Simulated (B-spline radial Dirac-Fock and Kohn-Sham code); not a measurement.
Neutral mendelevium: differential elastic cross section for electrons at 3 keV

Level of theory: relativistic (Dirac) partial waves in the static field of the Dirac-Fock atom with Furness-McCarthy exchange, without polarisation or absorption potentials; a B-spline atomic structure program.

```csv
θ (°),dσ/dΩ (a₀²/sr),Sherman function
0,351,0.000
1,305,0.000
2,211,0.000
3,133,0.000
5,54.9,0.000
7,25.9,-0.001
10,9.65,0.000
15,2.95,0.007
20,1.40,0.015
25,0.791,0.010
30,0.487,-0.014
40,0.225,-0.072
50,0.139,-0.002
60,0.0954,0.151
70,0.0576,0.203
80,0.0313,-0.067
90,0.0304,-0.391
100,0.0513,-0.184
110,0.0674,0.022
120,0.0528,0.196
130,0.0159,0.546
140,0.00720,-0.487
150,0.0798,-0.226
160,0.233,-0.105
170,0.392,-0.044
180,0.461,0.000
```

The total elastic cross section is 7.09 a₀², the first transport cross section 1.00 a₀² and the second, weighted with (3/2) sin²θ, 1.04 a₀². The mean deflection is ⟨1 − cos θ⟩ = 0.141, and 6.0 % of the collisions scatter beyond 90°.

On this grid of angles the cross section has minima near 90°, 140°.

Phase shifts modulo π (rad) for κ = −1 to −5: 1.090, -1.143, 0.155, -1.505, 0.301.

Values without a named source are computed, but for edge energies of neutral atoms, which are taken from tables.
